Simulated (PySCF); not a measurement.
C5H6O2, SMILES C#CCC1OCO1.

Coordinates come from a PBE0-D3(BJ)/def2-SVP optimisation. The structure was generated by enumeration, and PubChem lists no compound with its InChIKey, so it may never have been made. One conformer was computed; it need not be the lowest.

Calculation: PySCF with PBE/def2-TZVP.

### Question
Estimate the frontier levels, gap, dipole moment and polarisability. (The exact figures need the calculation; the answer reports its results.)

### Answer

```yaml
highest_occupied_level: -5.77 eV
lowest_empty_level: -0.25 eV
orbital_gap: 5.52 eV
dipole_moment: 0.092 e·Å
quadrupole, principal values (traceless, Buckingham form, about the centre of nuclear charge): -9.31, 0.46, 8.86 D·Å
mean_static_polarisability: 63.2 bohr³ (9.36 Å³)
polarisability_principal_values: 45.9, 64.9, 78.6 bohr³
```
